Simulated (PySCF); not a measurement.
Cards and structures have been mixed up. Pair them.

Structures:
1. `CN[Si@H](N)C#N`
2. `FC1=C[C@@H](F)[C@H](Cl)C1`
3. `C#C/C=C(/C#C)OCC`
4. `C[C@@H]1S[C@H]1C`

Card P (geometry GFN2-xTB):
- Rotational constants A, B, C: 5.513, 3.519, 2.398 GHz
- Static isotropic polarisability (PBE0/def2-SVPD): 68.3 au
- Point group: C2
- Dipole moment (PBE0/def2-SVPD): 2.23 D
- Strongest line among the 8 lowest singlet transitions (TDDFT PBE0/def2-SVPD): S3 at 6.28 eV (197 nm, f = 0.048)
- Lowest triplet excitation (Tamm–Dancoff) (TDA PBE0/def2-SVPD): 4.47 eV

Card Q (geometry GFN2-xTB):
- Rotational constants A, B, C: 2.960, 2.663, 1.534 GHz
- Static isotropic polarisability (CAM-B3LYP/def2-SVPD): 67.4 au
- HOMO energy (CAM-B3LYP/def2-SVPD): -8.73 eV
- Isotropic shieldings of nuclei other than C and H, by class (GIAO PBE0/pcSseg-1): -82 (1 N), 246 (1 N), 247 (1 N), 401 (1 Si) ppm
- Dipole moment (CAM-B3LYP/def2-SVPD): 3.92 D

Card R (geometry GFN2-xTB):
* Rotational constants A, B, C: 2.177, 1.380, 0.973 GHz
* Static isotropic polarisability (PBE0/def2-SVPD): 70.0 au
* Point group: C1
* Strongest line among the 8 lowest singlet transitions (TDDFT PBE0/def2-SVPD): S4 at 7.29 eV (170 nm, f = 0.118)
* Dipole moment (PBE0/def2-SVPD): 0.62 D
* Lowest triplet excitation (Tamm–Dancoff) (TDA PBE0/def2-SVPD): 4.49 eV

Card S (geometry GFN2-xTB):
* Rotational constants A, B, C: 2.427, 1.223, 0.877 GHz
* Static isotropic polarisability (PBE0/def2-SVPD): 104.7 au
* Dipole moment (PBE0/def2-SVPD): 0.83 D
* Lowest triplet excitation (Tamm–Dancoff) (TDA PBE0/def2-SVPD): 2.81 eV
* Lowest singlet excitation (TDDFT PBE0/def2-SVPD): 4.70 eV (264 nm, f = 0.419)

Species are written as SMILES; each is one conformer at its optimised geometry, gas phase, non-relativistic unless stated. Electronic properties by PySCF. NMR classes are plain means over equivalent atoms (diastereotopic ones count apart unless rotation or inversion swaps them), as if these changed places fast.

Problem. Which card belongs to which structure?

Solution. P = 4, Q = 1, R = 2, S = 3. What ties each card to its structure:
- 1 (card Q), C2H7N3Si, monoisotopic mass 101.0 u, 6 heavy atoms: an asymmetric top with C = 1.534 GHz; polarisability 67.4 au for 54 electrons; dipole 3.92 D.
- 2 (card R), C5H5ClF2, monoisotopic mass 138.0 u, 8 heavy atoms: an asymmetric top with C = 0.973 GHz; polarisability 70.0 au for 70 electrons; dipole 0.62 D.
- 3 (card S), C8H8O, monoisotopic mass 120.1 u, 9 heavy atoms: an asymmetric top with C = 0.877 GHz, the lowest such constant on the cards; polarisability 104.7 au for 64 electrons; dipole 0.83 D.
- 4 (card P), C4H8S, monoisotopic mass 88.0 u, 5 heavy atoms: point group C2; an asymmetric top with C = 2.398 GHz, the highest such constant on the cards; polarisability 68.3 au for 48 electrons; dipole 2.23 D.

Wall-clock times: PBE0/pcSseg-1 NMR shielding (13 atoms), 14 s; TDDFT CAM-B3LYP/def2-SVPD (13 atoms), 28 s; TDDFT PBE0/def2-SVPD (3 runs, 13 to 17 atoms), 14 to 52 s each. They ran on one thread of Arm Neoverse V2 (where recorded). This isn't a like-for-like benchmark. Some hosts were shared with other jobs, which can slow a run.
